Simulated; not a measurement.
Reactions of C$_{2}$H$_{7}$ClInNS (`C[N](C)[In]([SH])[Cl]`).

Computed with an electronic-structure code on PBE0-D4/def2-TZVP structures; ΔE is electronic, products minus reactants. CBS: MP2 limit from def2 TZ/QZ plus the TZ coupled-cluster correction, frozen cores. This one scheme is used for every species, atoms too. Functionals use def2-TZVPP. B3LYP here is the variant with VWN-RPA as its local correlation; programs differ in this. No spin–orbit coupling; open shells (•) take unrestricted orbitals. Spin–orbit coupling would lower the free atoms: a little for C, Cl, S; strongly for In. def2 core potentials past Kr. For In outer-core shells are correlated without core-valence functions, so the limit isn't a true one: a few kJ/mol of doubt a bond, and 10 to 20 or more in all where bonds break to atoms. Each species was taken in one conformer, which may not be the lowest.

```json
{"reaction": "`C[N](C)[In]([SH])[Cl]` → 2 C• + Cl• + 7 H• + In• + N• + S•", "B3LYP-D4 (eV)": "45.29", "MP2/CBS(def2) (eV)": "46.25"}
{"reaction": "`C[N](C)[In]([SH])[Cl]` + H₂O → `C[N](C)[In]([OH])[Cl]` + H₂S", "B3LYP-D4 (eV)": "0.68", "MP2/CBS(def2) (eV)": "0.75"}
{"reaction": "`C[N](C)[In]([SH])[Cl]` + CH₄ → `[CH3][In]([SH])[Cl]` + dimethylamine", "B3LYP-D4 (eV)": "0.21", "MP2/CBS(def2) (eV)": "0.29"}
{"reaction": "`C[N](C)[In]([SH])[Cl]` + silanol → `[SiH3][O][In]([SH])[Cl]` + dimethylamine", "B3LYP-D4 (eV)": "-0.34", "MP2/CBS(def2) (eV)": "-0.25"}
```

Problem. Give the CCSD(T)/CBS values in the same order. (An estimate is asked.)

Solution. Computed: 45.66, 0.70, 0.26, -0.31 eV.

Largest T1 diagnostic: 0.015, for In•.

Wall times of runs on species here (3 to 13 atoms): PBE0-D4/def2-TZVPP single point (9 runs), 0.2 to 7 s each on 2 to 4 threads, plus one NVIDIA H100 GPU for 2 of the runs; PBE0-D4/def2-TZVP vibrational analysis (6 runs), 0.8 s to 1.9 min each on 2 to 4 threads. They ran on AMD EPYC 7R13 or Arm Neoverse V1 (where recorded). Some hosts and some GPUs were shared, and the program was a development build.
